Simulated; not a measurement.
Reaction (ligand exchange at the Si–O bond): `C=C[SiH](O)O` + `O[SiH2]S` → `C=C[SiH](O)S[SiH2]O` + H₂O

Calculated with an electronic-structure code (gas phase, PBE0-D4/def2-TZVP geometries, no zero-point term in ΔE). CCSD(T)/CBS is the MP2 limit (def2-TZVPP, def2-QZVPP) plus CCSD(T) − MP2 in def2-TZVPP, frozen cores. This one scheme is used for every species. Functionals use def2-TZVPP. One conformer a species, not always the lowest.

| level | ΔE (kJ/mol) |
| --- | --- |
| PBE-D4 | 20.5 |
| r2SCAN | 35.7 |

(1) What does CCSD(T)/CBS give? (An estimate is asked.)

Largest T1 diagnostic among the species: 0.012.

## Answers

(1) The calculation gave: +30.4 kJ/mol. The listed levels differ from it by -9.9, 5.3 kJ/mol.

In def2-TZVPP, CCSD(T) changes the Hartree–Fock value by −30.5 kJ/mol (the triples alone add −6.1 kJ/mol) and MP2 changes it by −36.6 kJ/mol. The D4 term adds −17.7 kJ/mol with B3LYP and −10.0 kJ/mol with PBE0; it sums over pairs of atoms, weighted by their polarisabilities, and B3LYP, whose exchange is more repulsive, gets the larger term.

B3LYP here is the variant with VWN-RPA as its local correlation; programs differ in this.

CCSD(T)/CBS has its own doubt, a few kJ/mol and more with outer-core shells, so smaller differences from it don't rank the levels.

Wall-clock times of runs on species here (3 to 11 atoms): CCSD(T)/def2-QZVPP single point, 1.4 s on 2 threads; PBE0-D4/def2-TZVP vibrational analysis (3 runs), 0.8 s to 2.1 min each on 2 to 4 threads. They ran on AMD EPYC 7571 or Arm Neoverse V2 (where recorded). Some hosts were shared with other jobs. The program was a development build.
